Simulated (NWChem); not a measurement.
|  | SMILES | formula | geometry optimised at |
|---|---|---|---|
| A | C=C(F)C(=C)F | C4H4F2 | PBE0/def2-SVP |
| B | CC(F)=C=CF | C4H4F2 | PBE0/def2-SVP |
| C | O[Si@@H](Cl)CF | CH4ClFOSi | PBE0/def2-SVP |
| D | C(F)(=C=CC)F | C4H4F2 | PBE0/def2-SVP |

### Question
Rank by dipole moment, lowest first, as NWChem gives it at LDA (Slater exchange, VWN5)/def2-SVP. Flexible species stand in one conformer each, which need not be the lowest.

### Answer
A (0.00 D), C (1.57 D), B (1.98 D), D (2.23 D)
